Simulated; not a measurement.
Values are calculated unless marked as measured or tabulated.
All-electron atom: Ge IX in [Ne] 3s1 3p6 3d6 4f1 (not the ground configuration).

Level of theory: scalar-relativistic Kohn-Sham, r2SCAN, spin-unpolarised, spherical densities, finite nucleus; meta-GGA in the generalised Kohn-Sham scheme; Fermi nuclear charge, rms radius 4.0742 fm (a radial shooting solver on a logarithmic mesh with Libxc functionals).

Energy parts (hartree):
total: -2064.90833
kinetic: 2103.03059
electron-nucleus: -4804.02066
Hartree: 708.52059
exchange-correlation: -72.43885

Orbitals (lengths in bohr, moments of r in powers of bohr):
orbital	occ.	eigenvalue (hartree)	<r^4>	<r>
1s	2	-411.7981	0.00002281	0.04701
2s	2	-58.63649	0.004640	0.2095
2p	6	-52.16539	0.003409	0.1834
3s	1	-13.27336	0.2458	0.5914
3p	6	-11.21589	0.2789	0.5987
3d	6	-7.88451	0.3303	0.5914
4f	1	-2.39599	23.26	1.858

The highest occupied level is 4f at -65.198 eV. The density falls to 0.001 e/bohr^3 at r = 3.05 bohr. The electron density at the nucleus is 3.185e+04 e/bohr^3 (large components only). Summed over all electrons, <r^2> = 9.660 bohr^2, which gives a Langevin (diamagnetic) susceptibility term of -7.65 x 10^-6 cm^3/mol.

Time and hardware: the calculation behind this took 0.07 s of wall time on one thread (processor not recorded).
